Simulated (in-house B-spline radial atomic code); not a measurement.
## Solving the quasi-particle equation for 7s up of Mt³⁺

Configuration [Rn] 5f14 6d5 7s1, highest spin, start Hartree-Fock; correlation leaves out the 7 deepest shells. Computed with a B-spline radial code for spherical atoms: all electrons, scalar-relativistic (spin-free one-electron X2C), finite nucleus, each spin shell either full or empty, empty states to l = 9 with an (l + 1/2)⁻⁴ tail; G0W0 by contour deformation at full frequency.

The configuration is carried over from the isoelectronic series.

RPA overbinds a lone outer s electron by self-correlation, and G0W0 tends to as well.

At the mean-field level ε = -39.626 eV the matrix elements are Σx = -20.25 eV, v_xc = -20.25 eV and Σc(ε) = -1.427 eV, and the slope of the correlation self-energy is dΣc/dω = -0.0250. The quasi-particle energy solves E = ε + Σx − v_xc + Σc(E).

Task: What does the linearised equation give?

Result: Z = 1/(1 − dΣc/dω) = 1/1.0250 = 0.9756. The first-order shift is Σx − v_xc + Σc(ε) = -20.25 − (-20.25) + (-1.427) = -1.427 eV, so E ≈ ε + Z × shift = -39.626 + 0.9756 × (-1.427) = -41.018 eV.

Task: How does that compare with the full solution and with static screening?

Result: Solving the equation at full frequency dependence gives E = -41.018 eV, where Σc = -1.392 eV and the weight is 0.976; the linearised value is off by 0 meV. Leaving Z out would give -41.053 eV. Static COHSEX puts -2.750 eV in place of Σc and gives -42.376 eV, 1.36 eV deeper.

Cost: the run behind this needed 16 s (wall time) on one thread of Arm Neoverse V1. The host was shared with other jobs.
